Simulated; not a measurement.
Results of a calculation; reference values are marked as such.
All-electron atom: Bh I in [Rn] 5f14 6d5 7s2. Code: a radial shooting solver on a logarithmic mesh with Libxc functionals. Model: scalar-relativistic Kohn-Sham, OLYP, spin-polarised, spherical densities, finite nucleus; open shells are filled with parallel spins first (spin-orbit coupling, left out, can overturn this in heavy ions); Fermi nuclear charge, rms radius 5.97 fm (estimated from 0.836 A^(1/3) + 0.57 fm).

Local quantities along the radius. ELF = 1/(1 + alpha^2) is the electron localisation function; alpha = (tau - tau_W)/tau_unif compares the Pauli kinetic energy density with that of the uniform gas (summed over spins). tau is taken from the large components.

| r (bohr) | ELF | alpha |
|---|---|---|
| 0.0004693 | 1.000 | 0.01172 |
| 0.0006567 | 1.000 | 0.01406 |
| 0.000919 | 1.000 | 0.01749 |
| 0.001286 | 0.999 | 0.02277 |
| 0.0018 | 0.999 | 0.03147 |
| 0.002518 | 0.998 | 0.04704 |
| 0.003524 | 0.994 | 0.07796 |
| 0.004931 | 0.979 | 0.1472 |
| 0.006845 | 0.910 | 0.3141 |
| 0.009579 | 0.649 | 0.7350 |
| 0.0134 | 0.356 | 1.344 |
| 0.01876 | 0.420 | 1.176 |
| 0.02625 | 0.692 | 0.6666 |
| 0.03673 | 0.725 | 0.6155 |
| 0.05139 | 0.423 | 1.167 |
| 0.07192 | 0.444 | 1.118 |
| 0.1006 | 0.697 | 0.6592 |
| 0.1408 | 0.411 | 1.196 |
| 0.1971 | 0.512 | 0.9769 |
| 0.2758 | 0.685 | 0.6780 |
| 0.3859 | 0.294 | 1.550 |
| 0.54 | 0.616 | 0.7889 |
| 0.7556 | 0.540 | 0.9232 |
| 1.057 | 0.471 | 1.059 |
| 1.468 | 0.507 | 0.9855 |
| 2.054 | 0.435 | 1.139 |
| 2.874 | 0.471 | 1.059 |
| 4.022 | 0.339 | 1.397 |
| 5.628 | 0.088 | 3.218 |
| 7.876 | 0.005 | 13.51 |
| 11.02 | 0.000 | 135.2 |

On this mesh the ELF has minima near r = 0.016, 0.061, 0.17, 0.39 bohr, which separate the shells, and maxima near 0.031 (0.75), 0.10 (0.70), 0.28 (0.69), 0.64 (0.63), 1.3 (0.51), 2.9 (0.47).

The run behind this took 0.52 s of wall time on one thread (processor not recorded).
